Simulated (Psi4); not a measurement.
The Psi4 input:
```
memory 2 GB

molecule {
0 2
C    -0.00495017   -0.00528924    0.30398563
Cl    0.00120789    2.09627385   -0.08427468
Cl    1.45179868   -0.83693332   -0.02670425
Cl   -1.45002785   -0.83716112   -0.07396218
}

set {
  basis sto-3g
  reference uhf
  stability_analysis follow
  scf_type pk
}

energy('scf')
print_variables()
```

Q: What is the computed number of basis functions (HF/STO-3G (Psi4))?

A: 32

Q: Predict the total energy from HF/STO-3G.

A: -1401.0270 Eh

Q: Predict the dipole moment from HF/STO-3G.

A: 0.83 D

Q: Predict the nuclear repulsion energy from HF/STO-3G.

A: 234.5484 Eh

Q: Predict the <S^2> from HF/STO-3G.

A: 0.964

These values belong to the state on which the SCF converged, which isn't shown to be the lowest.
